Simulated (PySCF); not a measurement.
## What builds the third ionisation energy along the halogens

Calculated with PySCF 2.14 from differences of total energies of unrestricted determinants, without spin-orbit coupling. Each column adds one step, in eV (sums use unrounded values): valence MP2, valence CCSD, valence triples, then the next inner shell at CCSD(T) (Cl 2s 2p, Br 3s 3p 3d, I 4s 4p 4d, At 5s 5p 5d). References (NIST) marked * lie between the lowest fine-structure levels; the others compare directly ((s) semi-empirical, (t) theoretical).

```csv
element,UHF,+ MP2,+ CCSD,+ (T),+ inner shell,sum,reference
"Cl [Ne] 3s2 3p3 → [Ne] 3s2 3p2 (def2-TZVPPD, non-relativistic)",38.958,0.648,-0.071,0.035,0.008,39.578,39.8 ± 0.11 (s) *
"Br [Ar] 3d10 4s2 4p3 → [Ar] 3d10 4s2 4p2 (def2-TZVPPD, non-relativistic)",34.588,0.524,-0.042,0.026,0.039,35.136,34.871 ± 0.019 *
"I [Kr] 4d10 5s2 5p3 → [Kr] 4d10 5s2 5p2 (def2-TZVPPD with the def2 core potential (28 electrons), ECP)",29.891,0.434,-0.016,0.023,0.118,30.449,29.57 ± 0.025 *
"At [Xe] 4f14 5d10 6s2 6p3 → [Xe] 4f14 5d10 6s2 6p2 (def2-TZVPPD with the def2 core potential (60 electrons), ECP)",28.239,0.361,0.008,0.017,0.108,28.733,26.58 ± 0.05 (s) *
```

What remains against the references is mostly basis incompleteness and, for starred values, spin-orbit coupling.

These are valence bases, so the inner-shell step is incomplete.
